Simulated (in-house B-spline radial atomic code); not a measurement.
The outermost shell (largest non-relativistic mean radius) with and without relativity; Dirac values are averaged over j. Computed with an all-electron radial atomic-structure program (B-spline basis): non-relativistic Hartree-Fock and Dirac-Hartree-Fock, averages of the configuration (point nuclei without relativity, finite nuclei with it).

For ions that NIST doesn't list, the configuration is carried over from the isoelectronic series.

```tsv
ion	configuration	outermost shell	radius non-relativistic (bohr)	radius Dirac (bohr)	radius change (%)	level non-relativistic (eV)	level Dirac (eV)	spin-orbit splitting (eV)
Ge4+	[Ar] 3d10	3d	0.70783	0.71032	0.35203	-93.033	-92.397	0.65869
Ru4+	[Kr] 4d4	4d	1.3593	1.3691	0.72424	-59.818	-59.132	0.43529
Am4+	[Rn] 5f5	6p	1.7195	1.6259	-5.4432	-65.167	-69.309	13.272
Og4+	[Rn] 5f14 6d10 7s2 7p2	7p	2.4347	2.2462	-7.7418	-43.763	-47.431	14.022
```

Timing: 8 timed runs behind this took 0.06 to 2.2 s of wall time each (median 0.58 s), on one thread (processor not recorded).
